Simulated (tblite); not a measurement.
Compound: C5H10FPSi.
Geometry (GFN2-xTB, Å), atoms numbered from 1 in this order:
```xyz
18
C5H10FPSi angstrom
C     -1.6420    0.9435    0.7942
C     -1.3004   -0.4460    0.2469
C     -0.3646   -1.1207    1.2046
C      0.9183   -1.1417    0.8723
F      1.8651   -1.6645    1.6841
Si     1.2531   -0.3729   -0.8201
P      2.1084    1.6944   -0.6333
C     -0.6291   -0.3346   -1.1337
H     -2.0564    0.8712    1.7974
H     -2.3715    1.4367    0.1558
H     -0.7406    1.5527    0.8342
H     -2.2287   -1.0236    0.1734
H     -0.7506   -1.5048    2.1370
H      1.9821   -1.2963   -1.7030
H      3.3689    1.2628   -0.2558
H      2.4735    1.7880   -1.9670
H     -0.9131   -1.1908   -1.7438
H     -0.9812    0.5530   -1.6549
```

Computed with GFN2-xTB (tblite): harmonic, unscaled wavenumbers at the GFN2-xTB geometry, gas phase. The method is semi-empirical: single wavenumbers can be off by several per cent or more. Modes of hydrogen on phosphorus and silicon can be 10 to 20 % off. One conformer, not necessarily the lowest.

Harmonic wavenumbers (cm⁻¹): 58.9, 69.8, 89.6, 131.7, 155.3, 234.8, 293.2, 338.9, 375.5, 415.2, 438.0, 480.1, 565.1, 593.3, 622.7, 645.4, 680.7, 701.4, 751.0, 786.8, 848.0, 886.6, 986.1, 1031.5, 1034.3, 1123.8, 1138.7, 1150.1, 1184.9, 1225.3, 1241.9, 1294.9, 1312.3, 1405.0, 1473.5, 1494.7, 1498.3, 1669.4, 2181.5, 2292.1, 2372.3, 2916.6, 2995.8, 3015.0, 3023.1, 3029.9, 3035.6, 3081.0.

A = 1582, B = 1207, C = 885.3 MHz; mass 148.027 u (most abundant isotopes); point group C1, symmetry number 1.

Problem. What is the zero-point energy?

Solution. Half the sum of the wavenumbers: 29185 cm⁻¹ = 349.13 kJ/mol.

Problem. What is S at 298.15 K and 1 bar for an ideal gas of classical rigid rotors and harmonic oscillators?

Solution. Translation 171.18, rotation 123.98, vibration 124.32: S = 419.5 J/(mol K).

Problem. And Cp and H(298.15 K) − H(0)?

Solution. Cp = 166.28 J/(mol K), of which vibrations give 133.02 (their classical limit is 48 R = 399.1); H(298.15 K) − H(0) = 29.74 kJ/mol without the zero-point energy, 19.82 from vibrations.

Problem. How do the functions run with temperature in this model?

Solution. 
```csv
T (K),S (J/(mol K)),Cp (J/(mol K)),H − H(0) (kJ/mol),G − H(0) (kJ/mol),ln q(vib)
50,248.4,56.2,2.10,-10.32,0.46
100,294.4,78.5,5.48,-23.96,1.68
373.15,460.1,196.4,43.36,-128.33,8.97
500,523.8,238.9,71.09,-190.80,12.33
750,632.6,297.2,138.67,-335.77,18.65
1000,723.6,334.8,217.99,-505.61,24.47
```

q(vib) and H(0) count from the zero-point level.

Problem. Blend soft modes into free rotors: weight 1/[1 + (100 cm⁻¹/ν̃)⁴] for the oscillator and the rest for a rotor with moment μB/(μ + B), μ = h/(8π²ν), B = 10⁻⁴⁴ kg m². What vibrational entropy results?

Solution. 114.80 J/(mol K) in place of 124.32, which changes −T·S at 298.15 K by +2.84 kJ/mol.

Problem. What must be added to the electronic energy to get the Gibbs energy at 298.15 K and 1 bar?

Solution. ZPE + [H(298.15 K) − H(0)] − T·S = 349.13 + 29.74 − 125.07 = 253.80 kJ/mol.

Hindered rotation and anharmonicity are outside this model. Other conformers, if any are populated, would add a mixing term that is left out. The structure is chiral; the term R ln 2 for an equal mix with its mirror image is left out.

On one thread of an Arm Neoverse V1, shared host, this took 0.81 s. This covers the Hessian and the dipole derivatives.
